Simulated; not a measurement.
Values are calculated unless marked as measured or tabulated.
All-electron atom: the indium ion In38+ in [He] 2s2 2p5 3s1 3d1 (not the ground configuration). Code: a radial shooting solver on a logarithmic mesh with Libxc functionals. Model: Dirac Kohn-Sham, RPBE, spin-unpolarised, spherical densities, finite nucleus; open shells fill j = l - 1/2 first; Fermi nuclear charge, rms radius 4.6156 fm.

Radial electron density D(r) = 4 pi r^2 rho(r):

```
   r/bohr * D(r) (the largest magnitude, 62.9, reaches the edge; | marks zero)
 0.001759 |  *
 0.001967 |   *
 0.002183 |    *
 0.002442 |     *
 0.002709 |      *
  0.00303 |       *
 0.003362 |         *
 0.003761 |           *
 0.004207 |             *
 0.004668 |               *
 0.005221 |                 *
 0.005793 |                    *
 0.006479 |                       *
 0.007247 |                           *
 0.008042 |                              *
 0.008995 |                                  *
 0.009981 |                                      *
  0.01116 |                                          *
  0.01249 |                                             *
  0.01385 |                                                *
   0.0155 |                                                   *
   0.0172 |                                                    *
  0.01923 |                                                     *
  0.02134 |                                                     *
  0.02387 |                                                    *
   0.0267 |                                                  *
  0.02963 |                                                *
  0.03314 |                                             *
  0.03677 |                                          *
  0.04113 |                                        *
    0.046 |                                        *
  0.05104 |                                        *
  0.05709 |                                          *
  0.06335 |                                             *
  0.07085 |                                                 *
  0.07862 |                                                    *
  0.08794 |                                                      *
  0.09836 |                                                      *
   0.1091 |                                                   *
   0.1221 |                                             *
   0.1355 |                                      *
   0.1515 |                              *
   0.1695 |                       *
    0.188 |                 *
   0.2103 |             *
   0.2334 |          *
    0.261 |        *
    0.292 |      *
    0.324 |     *
   0.3624 |   *
   0.4021 |  *
   0.4497 | *
    0.499 |*
   0.5582 *
   0.6243 *
   0.6927 *
   0.7748 *
   0.8597 *
   0.9616 *
```

D(r) has 2 maxima, at r = 0.0200, 0.0915 bohr, and minima at 0.0464 bohr, inside which lie 2.18 electrons.

The run behind this took 0.05 s on one thread (processor not recorded).
